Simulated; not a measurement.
A made-up structure of CH$_{6}$B$_{2}$Si, singlet:

```
10
angstrom
B -1.3084 1.5323 -0.9083
B -0.4792 0.4745 0.0469
C 0.5954 -0.5142 -0.3739
Si 1.2440 -1.4646 0.8946
H -2.3568 1.2480 -1.4234
H -0.0549 0.1337 1.0599
H -0.7730 0.4997 1.2242
H 0.9405 -0.6262 -1.3975
H 2.2996 -2.5000 0.7514
H 0.7705 -1.3077 2.2847
```

It is relaxed with PBE-D4/def2-SVP and then PBE0-D4/def2-TZVP. Atoms count as bonded within 1.22 times the sum of their covalent radii (H–H: 0.88 Å). The end point is not checked to be a true minimum.

(1) Does its bonding change? (Judge from chemistry; the calculation decides.)

Results:

(1) The calculation gives: Yes. Formed: B1–H7; broken: B2–H7, H6–H7.

Where it ends: The first stage lowers the energy by 4.39 eV in 26 steps. It ends as CH₆B₂Si ([BH2][BH][CH][SiH2]):
```
10
angstrom
B -1.5972 0.9874 -0.4974
B -0.3970 0.2073 0.3210
C 0.5794 -0.8241 -0.2194
Si 1.7005 -1.4317 0.9241
H -1.4227 2.0459 -1.0400
H -0.2929 0.5020 1.4937
H -2.7203 0.5623 -0.5521
H 0.5827 -1.1656 -1.2503
H 2.7536 -2.4441 0.6540
H 1.6915 -0.9640 2.3249
```

Labels in which every atom is bracketed show which atoms are joined, not bond orders.

For scale, one of the runs: PBE0-D4/def2-TZVP relaxation, 166 basis functions, launched by `dft run in.yaml --threads 2 --pin off --events-out ev --progress --plain --max-ram 4352MiB`. Hardware: 2 CPU threads of an Intel Xeon Platinum 8259CL, shared host. Wall time about 89 s.
